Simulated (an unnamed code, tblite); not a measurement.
Cost and result up the ladder for trans-[CrF2(en)2]+ (C4H16CrF2N4⁺) (27 atoms). Total charge 1; quartet. Geometry: PBE-D4/def2-SVP.

```xyz
27

Cr    0.0001    0.0005    0.0007
F     0.1381    1.3940    1.1923
F    -0.1382   -1.3930   -1.1912
N     1.9346   -0.5860    0.5718
C     2.8545   -0.2514   -0.5432
C     2.4651    1.1164   -1.0894
N     1.0348    1.0708   -1.4814
H     2.1341   -0.0063    1.4031
H     2.0337   -1.5753    0.8387
H     3.9201   -0.2626   -0.2309
H     2.7192   -1.0283   -1.3238
H     2.5634    1.8873   -0.2974
H     3.1262    1.4070   -1.9329
H     0.9027    0.5034   -2.3344
H     0.6799    2.0189   -1.6679
N    -1.9237    0.6944   -0.4793
C    -2.9040   -0.2452    0.1189
C    -2.4158   -0.6217    1.5121
N    -1.0456   -1.1777    1.3904
H    -1.9741    1.6207   -0.0252
H    -2.1080    0.8186   -1.4844
H    -3.9281    0.1820    0.1619
H    -2.9357   -1.1435   -0.5316
H    -2.3467    0.2828    2.1511
H    -3.1188   -1.3307    1.9981
H    -1.0635   -2.1152    0.9572
H    -0.6044   -1.2600    2.3168
```

The unnamed code on 8 threads of Arm Neoverse V2 on a shared host; xTB runs through tblite. Times are rough, summed over both states, and most runs start from the orbitals of an earlier one. PBE0-D4/def2-TZVP serves as the yardstick here, not as an exact answer. The other state is a triplet, and no other spin of it was run.

The xTB rows come from tblite.

Raw xTB energies of ions are shifted by several eV, and xTB has no spin-polarisation term.

```csv
level,functions,wall time
GFN1-xTB,81,-
GFN2-xTB,65,-
PBE-D4/def2-TZVP (with forces),451,50 s
PBE0-D4/def2-TZVP,451,2.2 min
r2SCAN-D4/def2-TZVP (with forces),451,2.7 min
```

**Question.** Estimate what each level gives for the vertical IE (eV).

**Answer.** 
| level | vertical IE (eV) | difference from PBE0-D4/def2-TZVP (eV) |
| --- | --- | --- |
| GFN1-xTB | 17.35 | 4.96 |
| GFN2-xTB | 15.17 | 2.78 |
| PBE-D4/def2-TZVP (with forces) | 11.37 | -1.02 |
| PBE0-D4/def2-TZVP | 12.39 | 0.00 |
| r2SCAN-D4/def2-TZVP (with forces) | 11.87 | -0.52 |
